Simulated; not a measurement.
A geometry optimisation was started from the structure below. [Si(OH)4]+ (intended: bonds 4 H–O, 4 O–Si), flat 2D drawing taken as the geometry.

```xyz
9

O      1.1488     1.4081     0.0000
Si     0.0000     0.2592     0.0000
O     -1.1488    -0.8896     0.0000
O     -1.1488     1.4081     0.0000
O      1.1488    -0.8896     0.0000
H      2.0689     1.1616     0.0000
H     -0.9023    -1.8097     0.0000
H     -2.0689     1.1616     0.0000
H      0.9023    -1.8097     0.0000
```
Charge +1, spin multiplicity 2.

Q: Describe the outcome of relaxing it with PBE0/def2-TZVP, unrestricted.

A: After 9 energy evaluations the energy has fallen by 43.2 kJ/mol and the intended bonds are there. The end point (C2v): saddle of order 3, 504i, 260i, 181i cm⁻¹. The lowest imaginary mode moves mainly H8, H6. The symmetry of the start probably held the run here.
Displaced along the imaginary mode, the structure relaxes by a further 209.4 kJ/mol and now the bonds are those of the previous point (now against before: O–Si 1.57/1.59/1.67/1.68 against 1.63/1.71 Å; sorted bond angles differing by up to 55°, as the flat SiO4 unit folds into a distorted tetrahedron). The end point (C1): minimum.

Final geometry:
```xyz
9

O      1.0241     1.0591     0.7010
Si     0.1162    -0.1189    -0.0733
O     -1.0124    -0.7587     0.8377
O     -0.5440     1.1547    -0.9377
O      1.1310    -0.9540    -0.9369
H      0.6926     1.5019     1.5017
H     -1.0623    -1.6526     1.1854
H     -1.3705     1.5798    -0.6472
H      1.0253    -1.8114    -1.3543
```

Another start of this set ends 10.79 kJ/mol lower at this level (same bonds; that end against this one: another conformation or arrangement; C2). At the end point <S²> = 0.76. Bonds are judged by distance (1.2 times the sum of covalent radii, 1.32 for bridging hydrogen, 1.5 where pieces are held stiffly; atoms across a flat four-ring of two O, N, S or halogen bridges, and doubly bridged s-block atoms, are not joined).
